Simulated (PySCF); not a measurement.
Compound: SnH2Me(vinyl), C₃H₈Sn.
Structure used (PBE0-D3(BJ)/def2-SVP), in Å, numbered top down from 1:
```
atom  x, y, z in Å
Sn1    0.6195    0.4545    0.4637
H2     0.6319    0.4721    2.1844
H3     2.2481    0.4228   -0.0892
C4    -0.3892    2.2047   -0.2778
H5     0.0882    3.1146    0.1115
H6    -1.4410    2.1939    0.0407
H7    -0.3507    2.2266   -1.3761
C8    -0.4073   -1.2957   -0.2325
C9     0.0309   -2.5446   -0.0535
H10   -1.3557   -1.1473   -0.7656
H11    0.9692   -2.7704    0.4667
H12   -0.5283   -3.4140   -0.4213
```

Computed with PySCF 2.14.0, PBE0-D3(BJ)/def2-SVP geometry optimisation, gas phase, def2 core potentials past Kr.

Take the most abundant isotopes and a rigid rotor. The values belong to one conformer.

(1) What are A, B and C (GHz)?

(2) What kind of rotor is it?

(3) What does the inertial defect say?

(4) Where do the levels up to J = 5 lie, in K?

(5) Which types of transition are allowed, and where do some lines up to J = 2 fall?

Answers

(1) Ia = 53.26, Ib = 221.36, Ic = 263.30 u·Å²; 505379 MHz·u·Å²/I gives 9488, 2283 and 1919 MHz, that is A = 9.4884, B = 2.2831, C = 1.9194 GHz.

(2) A near-prolate asymmetric top; Ray's κ = -0.904.

(3) Not planar: Δ = Ic − Ia − Ib = -11.32 u·Å². For a rigid frame Δ = −2 Σ m c², so Σ m c² = 5.66 u·Å² lies off the ab plane: 5.59 from hydrogen and 0.07 from heavier atoms. The atom farthest from that plane is 1.40 Å away.

(4) Above 0(0,0), as E/k:
J = 1: 1(0,1) 0.202, 1(1,1) 0.547, 1(1,0) 0.565
J = 2: 2(0,2) 0.604, 2(1,2) 0.933, 2(1,1) 0.986, 2(2,1) 2.023, 2(2,0) 2.024
J = 3: 3(0,3) 1.207, 3(1,3) 1.512, 3(1,2) 1.617, 3(2,2) 2.628, 3(2,1) 2.631, 3(3,1) 4.401, 3(3,0) 4.401
J = 4: 4(0,4) 2.007, 4(1,4) 2.282, 4(1,3) 2.457, 4(2,3) 3.434, 4(2,2) 3.444, 4(3,2) 5.209, 4(3,1) 5.209, 4(4,1) 7.690, 4(4,0) 7.690
J = 5: 5(0,5) 3.003, 5(1,5) 3.245, 5(1,4) 3.506, 5(2,4) 4.441, 5(2,3) 4.464, 5(3,3) 6.220, 5(3,2) 6.220, 5(4,2) 8.700, 5(4,1) 8.700, 5(5,1) 11.889, 5(5,0) 11.889
The levels of one J sum to (2J + 1)J(J + 1)(A + B + C)/3.

(5) The dipole components are |μa| = 0.08 D, |μb| = 0.66 D, |μc| = 0.01 D. Intensities carry the squares of the components, which stand as 0.02 : 1.00 : 0.00 (a : b : c). Some lines, for components of 0.1 D or more:

| type | branch | J(Ka,Kc) | MHz | lower level (cm⁻¹) |
| --- | --- | --- | --- | --- |
| b | R | 2(0,2) ← 1(1,1) | 1186 | 0.381 |
| b | Q | 1(1,0) ← 1(0,1) | 7569 | 0.140 |
| b | Q | 2(1,1) ← 2(0,2) | 7946 | 0.420 |
| b | R | 1(1,1) ← 0(0,0) | 11408 | 0.000 |
| b | R | 2(1,2) ← 1(0,1) | 15247 | 0.140 |
| b | Q | 2(2,0) ← 2(1,1) | 21629 | 0.685 |
| b | Q | 2(2,1) ← 2(1,2) | 22707 | 0.649 |
| b | R | 2(2,1) ← 1(1,0) | 30385 | 0.393 |
| b | R | 2(2,0) ← 1(1,1) | 30762 | 0.381 |

PBE0-D3(BJ)/def2-SVP frequencies: not computed here. Constants of a rigid frame at the computed geometry: no zero-point averaging, no centrifugal distortion. A rigid rotor knows nothing of internal rotation, which can split or shift real lines.

Run time: the PBE0-D3(BJ)/def2-SVP geometry optimisation behind this (12 atoms in its input) took 47 s on one thread of Arm Neoverse N1, with a peak memory of 0.42 GiB. The host was shared, so the time is rough.
